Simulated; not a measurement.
```yaml
crystal:
  periodic: [false, false, false]
  atoms:
    - {symbol: Sn, position_ang: [0.795593, -0.402979, 2.322407]}
    - {symbol: Ge, position_ang: [1.531399, -1.703572, -0.138403]}
    - {symbol: Ge, position_ang: [1.015344, 0.935445, -0.203165]}
    - {symbol: Ge, position_ang: [-1.124362, 1.497322, 1.326811]}
    - {symbol: Ge, position_ang: [-1.025878, -0.930076, 0.172366]}
    - {symbol: Ge, position_ang: [0.209397, -0.668780, -2.184347]}
    - {symbol: Ge, position_ang: [-1.401493, 1.272650, -1.295648]}
basis:
  gaussian: {orbitals: def2-TZVP}
magnetization: {spin_polarized: true, initial_magnetization: 2}
hamiltonian: {xc: pbe0, dispersion: d4}
scf: {omitted_lower_state_checks: [starts]}
output: {orbitals: {seedname: orbitals}}
```

```sh
$ dft run in.yaml --threads 4 --pin off --events-out ev --progress --plain --max-ram 4787MiB
```

(1) Does this run fit into the memory that it is given?

Answers

(1) No. It has 338 basis functions, and the program plans for 7 GiB where 5 GiB are given.

Timing: the PBE0-D4/def2-TZVP single point behind this (7 atoms in its input) lasted 5.5 s of wall time on 4 threads of Arm Neoverse V1. The host was shared, and the program was a development build.
